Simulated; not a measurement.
Series SiHX3: binding per atom (eV) at several levels, gas phase, relaxed structures. Core potentials for I in the def2 sets, no spin–orbit coupling. Binding counts from free atoms in the multiplicity of their measured ground term, without zero-point energy. A dash marks a value that wasn't run or was left out as unsound. The structures are stationary points that may keep the symmetry of their start.

```csv
species,state,geometry,PBE-D4/def2-SVP,PBE-D4/def2-TZVP,r2SCAN-D4/def2-TZVP,B3LYP-D4/6-31G,PBE0-D4/def2-SVP,PBE0-D4/def2-TZVP
SiHBr3,singlet,r2SCAN-D4/def2-SVP,2.85,2.88,2.89,2.24,2.81,2.85
SiH(SiH3)3 (Si4H10),singlet,PBE-D4/def2-SVP,2.92,2.93,2.97,2.76,2.92,2.94
SiH(vinyl)3 (C6H10Si),singlet,B3LYP-D4/def2-SVP,4.38,4.35,4.27,4.15,4.32,4.29
SiH(NHMe)3 (C3H13N3Si),singlet,r2SCAN-D4/def2-SVP,3.91,3.90,3.82,3.67,3.85,3.84
SiH(NHEt)3 (C6H19N3Si),singlet,r2SCAN-D4/def2-SVP,4.06,4.04,3.96,3.84,4.01,3.99
SiH(NMeEt)3 (C9H25N3Si),singlet,PBE-D4/def2-SVP,4.12,4.09,4.01,–,4.07,4.03
```

(1) Estimate the rows for SiHI3 (singlet, r2SCAN-D4/def2-SVP geometry); SiHF3 (singlet, PBE0-D4/def2-TZVP geometry).

(1) 
```json
{"species": "SiHI3", "state": "singlet", "geometry": "r2SCAN-D4/def2-SVP", "PBE-D4/def2-SVP": "2.45", "PBE-D4/def2-TZVP": "2.49", "r2SCAN-D4/def2-TZVP": "2.46", "B3LYP-D4/6-31G": "–", "PBE0-D4/def2-SVP": "2.40", "PBE0-D4/def2-TZVP": "2.45"}
{"species": "SiHF3", "state": "singlet", "geometry": "PBE0-D4/def2-TZVP", "PBE-D4/def2-SVP": "4.32", "PBE-D4/def2-TZVP": "4.41", "r2SCAN-D4/def2-TZVP": "4.40", "B3LYP-D4/6-31G": "3.46", "PBE0-D4/def2-SVP": "4.17", "PBE0-D4/def2-TZVP": "4.30"}
```

Time and hardware: 95 timed runs behind this (inputs of 5 to 38 atoms) took 0.4 s to 7.7 min of wall time each (median 11 s), on 4 threads of various Arm Neoverse and Intel Xeon processors. For example: B3LYP-D4/6-31G single point (6 runs, 5 to 29 atoms), 0.4 to 5 s each; PBE-D4/def2-SVP relaxation (2 runs, 14 to 38 atoms), 18 s to 2.3 min each. The times give a sense of scale, and aren't a controlled comparison. The hosts were shared, so the times are rough. The program was a development build.
